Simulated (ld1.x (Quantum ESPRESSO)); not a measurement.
LDA (PZ) TM dataset for Si, non-relativistic all-electron reference.

ld1.x (Quantum ESPRESSO) 7.5 input, shortened:

```
&input
   title='Si', zed=14., rel=0, dft='PZ', iswitch=3,
   config='[Ne] 3s2 3p2'
 /
 &inputp
   pseudotype=2, tm=.true., lloc=-1, rcloc=1.05,
   nlcc=.true., rcore=0.40
 /
2
3S  1  0   2.00   0.00  1.30  1.30  0.0
3P  2  1   2.00   0.00  0.65  0.65  0.0
 &test
   configts(1)='3s2 3p2'
 /
```

All-electron outer shells of the reference configuration (LDA (PZ), non-relativistic, ld1.x):

| shell | level (eV) | outermost node (bohr) | outermost maximum (bohr) |
| --- | --- | --- | --- |
| 2p | -95.63 | – | 0.39 |
| 3s | -10.84 | 0.72 | 1.77 |
| 3p | -4.18 | 0.72 | 2.14 |

Task: Does this generation succeed?

Result: No. ld1.x (Quantum ESPRESSO) 7.5 stopped with "run_pseudo: Errors in PS-KS equation": the pseudo-atom solver did not find the valence states with the expected number of nodes, which is the usual sign of a ghost state. The 3p radius of 0.65 bohr lies inside the outermost node of the all-electron wave at 0.72 bohr. Before that it printed "Warning: n=2, l=1 expected 0 nodes, found 1".

Time and hardware: the run behind this lasted 0.4 s of wall time on one thread (processor not recorded).
